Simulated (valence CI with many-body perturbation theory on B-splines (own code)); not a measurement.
Results of a calculation; reference values are marked as such.
Level structure of Ds LXXX

Level of theory: relativistic CI+MBPT: three valence electrons over a frozen Dirac-Fock core [Ar] 3d10, a basis of 11 s, 11 p, 9 d, 7 f, 5 g, 2 h, 1 i functions for each j, with the one-electron correlation potential Σ1 (screened to all orders), the two-electron term Σ2, the three-electron term Σ3, Breit, model QED; selected single and double excitations, second order for the rest (own B-spline code, finite nucleus).

No measured spectrum was set against this ion. As an estimate, large intervals hold to a few tenths of a per cent, small ones and those within an open d or f shell to about a per cent.

Levels 1 to 45 of 71, with energies above the lowest level, (4s^2 4p1/2) J=1/2. "Leading %" is the weight of the configuration and term that name the level; weights of strongly mixed levels are sums over their largest components and can fall short. In the jj column 3d3/2^4 stands for four electrons in 3d with j = 3/2.

| No. | Configuration | Term | J | E (Ry) | Leading % | Second component | g | Leading jj |
| --- | --- | --- | --- | --- | --- | --- | --- | --- |
| 1 | 4s²4p | ²P° | 1/2 | 0.00 | 100 |  | 0.644 | 4s^2 4p1/2 (100 %) |
| 2 | 4s4p² | ⁴P | 1/2 | 15.07 | 47 | 33 % 4s4p² ²S | 2.022 | 4s 4p1/2^2 (100 %) |
| 3 | 4s²4p | ²P° | 3/2 | 63.67 | 100 |  | 1.320 | 4s^2 4p3/2 (100 %) |
| 4 | 4s4p² | ⁴P | 3/2 | 76.83 | 87 | 10 % 4s4p² ²D | 1.609 | 4s 4p1/2 4p3/2 (100 %) |
| 5 | 4s4p² | ²D | 5/2 | 78.00 | 65 | 35 % 4s4p² ⁴P | 1.322 | 4s 4p1/2 4p3/2 (99 %) |
| 6 | 4s4p² | ²D | 3/2 | 79.40 | 54 | 38 % 4s4p² ²P | 1.017 | 4s 4p1/2 4p3/2 (95 %) |
| 7 | 4s4p² | ²P | 1/2 | 79.64 | 68 | 32 % 4s4p² ⁴P | 1.304 | 4s 4p1/2 4p3/2 (100 %) |
| 8 | 4s²4d | ²D | 3/2 | 85.75 | 95 |  | 0.796 | 4s^2 4d3/2 (95 %) |
| 9 | 4p³ | ²P° | 3/2 | 94.41 | 46 | 26 % 4p³ ²D° | 1.304 | 4p1/2^2 4p3/2 (94 %) |
| 10 | 4s²4d | ²D | 5/2 | 97.14 | 99 |  | 1.188 | 4s^2 4d5/2 (99 %) |
| 11 | 4s4p4d | ⁴F° | 3/2 | 97.78 | 75 | 19 % 4s4p4d ²D° | 0.515 | 4s 4p1/2 4d3/2 (98 %) |
| 12 | 4s4p4d | ⁴F° | 5/2 | 98.92 | 38 | 37 % 4s4p4d ²F° | 1.006 | 4s 4p1/2 4d3/2 (99 %) |
| 13 | 4s4p4d | ⁴D° | 1/2 | 100.60 | 52 | 42 % 4s4p4d ²P° | 0.424 | 4s 4p1/2 4d3/2 (100 %) |
| 14 | 4s4p4d | ²P° | 3/2 | 100.96 | 32 | 27 % 4s4p4d ⁴D° | 1.229 | 4s 4p1/2 4d3/2 (96 %) |
| 15 | 4s4p4d | ⁴P° | 5/2 | 110.43 | 38 | 32 % 4s4p4d ⁴D° | 1.350 | 4s 4p1/2 4d5/2 (100 %) |
| 16 | 4s4p4d | ²F° | 7/2 | 111.38 | 41 | 36 % 4s4p4d ⁴F° | 1.226 | 4s 4p1/2 4d5/2 (99 %) |
| 17 | 4s4p4d | ²F° | 5/2 | 112.11 | 50 | 24 % 4s4p4d ²D° | 1.033 | 4s 4p1/2 4d5/2 (99 %) |
| 18 | 4s4p4d | ²P° | 3/2 | 112.29 | 40 | 31 % 4s4p4d ²D° | 1.120 | 4s 4p1/2 4d5/2 (98 %) |
| 19 | 4p²4d | ²D | 3/2 | 114.97 | 43 | 32 % 4p²4d ⁴F | 0.781 | 4p1/2^2 4d3/2 (99 %) |
| 20 | 4s²4f | ²F° | 5/2 | 119.14 | 99 |  | 0.845 | 4s^2 4f5/2 (99 %) |
| 21 | 4s²4f | ²F° | 7/2 | 122.93 | 99 |  | 1.132 | 4s^2 4f7/2 (99 %) |
| 22 | 4p²4d | ²D | 5/2 | 127.47 | 36 | 18 % 4p²4d ⁴D | 1.184 | 4p1/2^2 4d5/2 (97 %) |
| 23 | 4s4p4f | ⁴G | 5/2 | 132.24 | 67 | 12 % 4s4p4f ⁴F | 0.696 | 4s 4p1/2 4f5/2 (99 %) |
| 24 | 4s4p4f | ⁴G | 7/2 | 133.24 | 37 | 36 % 4s4p4f ²G | 0.987 | 4s 4p1/2 4f5/2 (99 %) |
| 25 | 4s4p4f | ²D | 5/2 | 133.83 | 30 | 25 % 4s4p4f ²F | 1.058 | 4s 4p1/2 4f5/2 (98 %) |
| 26 | 4s4p4f | ⁴F | 3/2 | 133.88 | 47 | 41 % 4s4p4f ²D | 0.650 | 4s 4p1/2 4f5/2 (99 %) |
| 27 | 4s4p4f | ⁴D | 7/2 | 136.28 | 39 | 27 % 4s4p4f ⁴F | 1.220 | 4s 4p1/2 4f7/2 (100 %) |
| 28 | 4s4p4f | ²G | 9/2 | 137.28 | 42 | 32 % 4s4p4f ⁴G | 1.175 | 4s 4p1/2 4f7/2 (100 %) |
| 29 | 4s4p4f | ²G | 7/2 | 137.60 | 44 | 27 % 4s4p4f ²F | 1.049 | 4s 4p1/2 4f7/2 (99 %) |
| 30 | 4s4p4f | ²D | 5/2 | 137.80 | 42 | 29 % 4s4p4f ²F | 1.067 | 4s 4p1/2 4f7/2 (97 %) |
| 31 | 4s4p² | ⁴P | 5/2 | 141.13 | 64 | 35 % 4s4p² ²D | 1.444 | 4s 4p3/2^2 (99 %) |
| 32 | 4s4p² | ²S | 1/2 | 143.25 | 67 | 21 % 4s4p² ⁴P | 1.961 | 4s 4p3/2^2 (100 %) |
| 33 | 4s4p² | ²P | 3/2 | 143.62 | 57 | 32 % 4s4p² ²D | 1.187 | 4s 4p3/2^2 (99 %) |
| 34 | 4p²4f | ²F° | 5/2 | 149.22 | 42 | 29 % 4p²4f ⁴G° | 0.844 | 4p1/2^2 4f5/2 (99 %) |
| 35 | 4p²4f | ²F° | 7/2 | 153.29 | 38 | 17 % 4p²4f ⁴F° | 1.131 | 4p1/2^2 4f7/2 (100 %) |
| 36 | 4p³ | ⁴S° | 3/2 | 157.46 | 54 | 44 % 4p³ ²D° | 1.447 | 4p1/2 4p3/2^2 (98 %) |
| 37 | 4p³ | ²D° | 5/2 | 157.63 | 92 |  | 1.180 | 4p1/2 4p3/2^2 (92 %) |
| 38 | 4p³ | ²P° | 1/2 | 158.68 | 95 |  | 0.653 | 4p1/2 4p3/2^2 (95 %) |
| 39 | 4s4p4d | ⁴D° | 3/2 | 162.57 | 45 | 33 % 4s4p4d ⁴P° | 1.262 | 4s 4p3/2 4d3/2 (100 %) |
| 40 | 4s4p4d | ⁴P° | 1/2 | 162.61 | 82 | 16 % 4s4p4d ⁴D° | 2.187 | 4s 4p3/2 4d3/2 (99 %) |
| 41 | 4s4p4d | ⁴D° | 5/2 | 162.68 | 42 | 25 % 4s4p4d ⁴F° | 1.214 | 4s 4p3/2 4d3/2 (95 %) |
| 42 | 4s4p4d | ²F° | 7/2 | 163.17 | 46 | 42 % 4s4p4d ⁴F° | 1.202 | 4s 4p3/2 4d3/2 (99 %) |
| 43 | 4s4p4d | ²D° | 3/2 | 164.73 | 59 | 17 % 4s4p4d ⁴P° | 0.981 | 4s 4p3/2 4d3/2 (97 %) |
| 44 | 4s4p4d | ²F° | 5/2 | 165.19 | 63 | 16 % 4s4p4d ²D° | 0.954 | 4s 4p3/2 4d3/2 (97 %) |
| 45 | 4s4p4d | ²P° | 1/2 | 165.42 | 69 | 23 % 4s4p4d ⁴D° | 0.581 | 4s 4p3/2 4d3/2 (96 %) |

The ionisation energy to 4s² ¹S0 of the next ion comes out as 7351 eV (NIST: 7350 ± 140 eV (theoretical)). All 71 levels together are meant to be complete up to 191.84 Ry.

Run time: the run behind this took 2 min on one thread of Arm Neoverse V1. The host was shared with other jobs, which can slow a run.
